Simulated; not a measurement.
Bond length: PBE against PBE0 for 7 species with Ge–H bonds (Å; each level at its own relaxed geometries; where no basis is named, def2-TZVP; DFT functionals carry a dispersion term only where D3 is named).

```csv
species,quantity,PBE,PBE0,PBE − PBE0
"GeH3(iBu), singlet",mean Ge–H bond,1.550,1.540,+0.010
"Ge2H10Si2 (SMILES [GeH3][SiH2][SiH2][GeH3]), singlet",mean Ge–H bond,1.548,1.538,+0.010
"[Ge3H7]+ (H3Ge–GeH–GeH3), singlet",mean Ge–H bond,1.542,1.530,+0.011
"Ge2H6O2 (SMILES [OH][GeH]([OH])[GeH3]), singlet",mean Ge–H bond,1.547,1.537,+0.011
"Ge2H4O2, bonds 3 Ge–H, 3 Ge–O, 1 H–O (Cs), singlet",mean Ge–H bond,1.547,1.536,+0.011
"[C3H9Ge]+ (the carbocation (CH3)2C–GeH3), singlet",mean Ge–H bond,1.538,1.527,+0.011
"Ge2H4 (SMILES [GeH2]=[GeH2]), singlet",mean Ge–H bond,1.555,1.539,+0.015
```

Over these rows PBE lies above PBE0 in 7 and below it in 0. Mean signed difference +0.011 Å (median +0.011), mean absolute 0.011 Å. Range: +0.010 (GeH3(iBu), singlet) to +0.015 (Ge2H4 (SMILES [GeH2]=[GeH2]), singlet); nearest: GeH3(iBu), singlet; Ge2H10Si2 (SMILES [GeH3][SiH2][SiH2][GeH3]), singlet.

PBE0 is itself an approximate functional, so these are differences between two approximations. How the rows were picked: each rests on the lowest structure that PBE0 found for a species, here main-group singlets alone whose bonds of this kind lie within 0.06 Å of each other, and only if it has the bonds drawn (isomer and cluster sets apart). 16 such values of this class stand on points that pass the checks (modes over 15 cm⁻¹, clear bonding, no singlet with degenerate open orbitals and, where defined, T1 under 0.022 for singlets or 0.03 for open shells and <S²> within 0.1 of the pure value); species with a large T1 in CCSD(T) are not taken. For 16 of them PBE reaches like points (same bonds, angles within 12°, torsions within 30°, angle sums at three-coordinate atoms within 8°) that pass too. These 7, one a species, are a random draw from those not tabulated elsewhere. Differences are taken before rounding.
